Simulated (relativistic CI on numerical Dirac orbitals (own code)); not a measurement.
Electric-dipole lines of Mt86+

Calculated at this level of theory: Dirac-Coulomb-Breit CI, orbitals from a KLI potential per configuration, model QED, unscaled Slater integrals (own radial code, finite nucleus).

CI space (outside the closed core [Ne]): 3s2 3p6 3d5, 3s2 3p5 3d6, 3s2 3p4 3d7, 3s 3p6 3d6, 3p6 3d7, 3s 3p5 3d7, 3s2 3p6 3d4 4s, 3s2 3p6 3d4 4p, 3s2 3p4 3d6 4s, 3s2 3p6 3d4 4d, 3s2 3p5 3d5 4s, 3s2 3p6 3d4 4f, 3s2 3p4 3d6 4p, 3s2 3p6 3d3 4s2, 3s2 3p5 3d5 4p, 3s2 3p6 3d3 4s 4p, 3s 3p5 3d6 4s, 3s2 3p6 3d3 4s 4d, 3s2 3p6 3d4 5s, 3s2 3p6 3d3 4p2, 3s2 3p5 3d4 4s2, 3s 3p6 3d5 4s, 3s2 3p6 3d4 5d, 3s2 3p6 3d4 5g, 3s2 3p6 3d3 4d2, 3p6 3d5 4s2. Levels of other configurations are missing.

```csv
λ vac (Å),Lower,Upper,A (s⁻¹),E lower (10³ cm⁻¹),E upper (10³ cm⁻¹)
4.0862,3s2 3p6 3d5 4G_11/2 [12],3s2 3p5 3d6 2G°_9/2 [284],7.01e+13,6951.9,31424.4
4.0991,3s2 3p6 3d5 2G_7/2 [20],3s2 3p5 3d6 2F°_5/2 [286],1.09e+14,7190.6,31586.1
4.1025,3s2 3p6 3d5 2I_13/2 [15],3s2 3p5 3d6 2H°_11/2 [281],1.31e+14,6994.1,31369.7
4.1163,3s2 3p5 3d6 2I°_13/2 [55],3s2 3p4 3d7 4G_11/2 [347],1.48e+14,11369.0,35662.9
4.1170,3s2 3p5 3d6 4I°_15/2 [49],3s2 3p4 3d7 4H_13/2 [344],1.74e+14,11255.8,35545.2
4.1172,3s2 3p6 3d5 2G_9/2 [25],3s2 3p5 3d6 2F°_7/2 [288],8.01e+13,7438.2,31726.6
4.1226,3s2 3p6 3d5 4P_5/2 [2],3s2 3p5 3d6 4D°_7/2 [258],4.79e+13,3371.8,27628.5
4.1242,3s2 3p6 3d5 2H_11/2 [3],3s2 3p5 3d6 2G°_9/2 [259],1.18e+14,3489.2,27736.4
4.1254,3s2 3p6 3d5 2H_11/2 [38],3s2 3p5 3d6 2H°_11/2 [326],1.28e+14,10613.9,34854.2
4.1260,3s2 3p6 3d5 2H_11/2 [38],3s2 3p5 3d6 2G°_9/2 [325],1.16e+14,10613.9,34850.2
4.1264,3s2 3p6 3d5 4D_3/2 [5],3s2 3p5 3d6 4P°_3/2 [260],6.15e+13,3546.6,27780.8
4.1269,3s2 3p5 3d6 2H°_11/2 [65],3s2 3p4 3d7 2G_9/2 [352],1.69e+14,11679.3,35910.4
4.1288,3s2 3p6 3d5 2G_9/2 [41],3s2 3p5 3d6 4D°_7/2 [331],1.25e+14,10721.0,34941.3
4.1415,3s2 3p6 3d5 2G_9/2 [6],3s2 3p5 3d6 2G°_9/2 [259],5.32e+13,3590.4,27736.4
4.1441,3s2 3p6 3d5 2G_7/2 [8],3s2 3p5 3d6 2D°_5/2 [261],1.05e+14,3710.5,27841.5
4.1445,3s2 3p6 3d5 4G_7/2 [4],3s2 3p5 3d6 4D°_7/2 [258],5.38e+13,3500.4,27628.5
4.1569,3s2 3p6 3d5 2H_9/2 [19],3s2 3p5 3d6 2H°_9/2 [278],6.00e+13,7160.7,31217.4
4.1601,3s2 3p6 3d5 2G_9/2 [6],3s2 3p5 3d6 4D°_7/2 [258],4.90e+13,3590.4,27628.5
4.1752,3s2 3p6 3d5 4G_11/2 [12],3s2 3p5 3d6 2H°_11/2 [267],3.85e+13,6951.9,30902.8
4.1774,3s2 3p6 3d5 2I_13/2 [15],3s2 3p5 3d6 2I°_13/2 [268],6.73e+13,6994.1,30932.5
4.1817,3s2 3p6 3d5 4G_9/2 [14],3s2 3p5 3d6 2H°_11/2 [267],3.49e+13,6989.0,30902.8
4.1866,3s2 3p6 3d5 4G_11/2 [12],3s2 3p5 3d6 4F°_9/2 [265],3.96e+13,6951.9,30837.7
4.3160,3s2 3p5 3d6 4H°_13/2 [48],3s 3p6 3d6 4G_11/2 [302],9.29e+13,11171.0,34340.5
4.3172,3s2 3p5 3d6 4G°_11/2 [27],3s 3p6 3d6 4F_9/2 [266],1.29e+14,7688.2,30851.2
4.3187,3s2 3p5 3d6 4D°_7/2 [31],3s 3p6 3d6 4P_5/2 [272],1.24e+14,7886.7,31041.7
4.3237,3s2 3p5 3d6 6F°_11/2 [45],3s 3p6 3d6 6D_9/2 [296],1.19e+14,11130.1,34258.7
11.739,3s2 3p6 3d5 4P_5/2 [2],3s2 3p5 3d6 4D°_3/2 [76],6.97e+12,3371.8,11890.4
11.749,3s2 3p6 3d5 2H_11/2 [3],3s2 3p5 3d6 2G°_9/2 [81],7.45e+12,3489.2,12000.9
11.763,3s2 3p6 3d5 4G_7/2 [4],3s2 3p5 3d6 2D°_5/2 [82],8.90e+12,3500.4,12001.6
11.781,3s2 3p6 3d5 2G_9/2 [6],3s2 3p5 3d6 2F°_7/2 [83],1.03e+13,3590.4,12078.4
11.786,3s2 3p6 3d5 4G_11/2 [12],3s2 3p5 3d6 2H°_9/2 [120],7.60e+12,6951.9,15436.9
11.824,3s2 3p6 3d5 2I_13/2 [15],3s2 3p5 3d6 2H°_11/2 [122],1.03e+13,6994.1,15451.8
11.834,3s2 3p6 3d5 2D_5/2 [1],3s2 3p5 3d6 2P°_3/2 [36],9.60e+12,0.0,8450.0
11.837,3s2 3p6 3d5 4G_9/2 [14],3s2 3p5 3d6 2F°_7/2 [121],7.29e+12,6989.0,15436.9
11.855,3s2 3p6 3d5 2D_5/2 [1],3s2 3p5 3d6 2D°_5/2 [35],1.14e+13,0.0,8435.5
11.973,3s2 3p6 3d5 4P_5/2 [2],3s2 3p5 3d6 2F°_5/2 [67],3.63e+12,3371.8,11724.1
11.989,3s2 3p6 3d5 2H_11/2 [3],3s2 3p5 3d6 2G°_9/2 [73],2.81e+12,3489.2,11830.0
11.997,3s2 3p5 3d6 2D°_5/2 [35],3s2 3p4 3d7 2D_5/2 [155],1.74e+13,8435.5,16770.6
12.013,3s2 3p6 3d5 2H_11/2 [3],3s2 3p5 3d6 2H°_11/2 [72],8.65e+12,3489.2,11813.6
12.028,3s2 3p5 3d6 4G°_11/2 [27],3s2 3p4 3d7 4G_11/2 [142],6.79e+12,7688.2,16002.3
12.137,3s2 3p6 3d5 2G_9/2 [6],3s2 3p5 3d6 2G°_9/2 [73],4.84e+12,3590.4,11830.0
12.202,3s2 3p6 3d5 2G_7/2 [8],3s2 3p5 3d6 2G°_7/2 [77],4.95e+12,3710.5,11905.6
12.253,3s2 3p6 3d5 2D_5/2 [1],3s2 3p5 3d6 2F°_7/2 [33],3.28e+12,0.0,8161.3
12.338,3s2 3p6 3d5 4G_11/2 [12],3s2 3p5 3d6 4G°_11/2 [106],4.58e+12,6951.9,15057.2
12.351,3s2 3p6 3d5 2I_13/2 [15],3s2 3p5 3d6 2I°_13/2 [108],5.00e+12,6994.1,15090.8
```

Terms are leading LS components. Brackets give the number of a level in order of energy, since labels repeat. The list gives strong lines, with weight on those to low levels, without lines whose two gauges differ by over a factor of 2.5, among the lowest 400 of 9887 levels, so that lines to higher ones, which can be the strongest, are missing. Levels whose partners in the same complex of configurations lie outside the list can be far off, and so can their lines. Rates are taken at the computed energies, electric ones in the length gauge.

At this charge energies of transitions that change n are usually good to better than 1 %, and those within a shell (Δn = 0) to a few per cent.

LS names give the leading component of a level, which can be under half, so a name can repeat, a term be missing and a line seem to break the LS rules.

The run behind this needed 19 s of wall time on one thread (processor not recorded).
